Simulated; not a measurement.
Consider the redistribution: `[OH][Ti]([SH])([Cl])[Cl]` + `CSBO` → `[OH][Ti]([OH])([Cl])[Cl]` + `CSBS`.

Isolated molecules relaxed with PBE0-D4/def2-TZVP; ΔE leaves out vibrations. CBS: MP2 limit from def2 TZ/QZ plus the TZ coupled-cluster correction, frozen cores. DFT in def2-TZVPP. For Ti outer-core shells are correlated without core-valence functions, which leaves a few kJ/mol of doubt a bond. Scalar relativity is left out up to krypton. Each species was taken in one conformer, which may not be the lowest.

```csv
level,ΔE (kJ/mol)
B97M-V,9.9
PBE-QIDH,12.7
revPBE,4.5
r2SCANh,6.9
CAM-B3LYP,5.5
LC-ωPBE,-1.5
MP2/def2-QZVPP,18.1
SCS-MP2/def2-QZVPP,14.2
```

(1) What does CCSD(T)/CBS give? (Estimate.)

Largest T1 diagnostic among the species: 0.026, so the coupled-cluster value is less sure than usual.

Results:

(1) Computed: +11.6 kJ/mol. The listed levels differ from it by -1.7, 1.1, -7.1, -4.7, -6.1, -13.1, 6.5, 2.6 kJ/mol.

Leaving LDA and LC-ωPBE aside and taking each functional with its dispersion term where it has one, the values, not all of them listed here, spread over 13.7 kJ/mol, from ωB97X-V to B2PLYP. LDA lies +4.4 kJ/mol from PBE without D4. In def2-TZVPP, CCSD(T) changes the Hartree–Fock value by +8.4 kJ/mol (the triples alone add +6.1 kJ/mol) and MP2 changes it by +14.7 kJ/mol.

CCSD(T)/CBS has its own doubt, a few kJ/mol and more with outer-core shells, so smaller differences from it don't rank the levels.

Wall-clock times of runs on species here (7 to 9 atoms): LC-wPBE/def2-TZVPP single point (2 runs), 2.3 to 6 s each on 2 threads; CCSD(T)/def2-TZVPP single point (4 runs), 57 s to 4.1 min each on 2 to 4 threads. They ran on various Arm Neoverse and Intel Xeon processors. The hosts were shared with other jobs. The program was a development build.
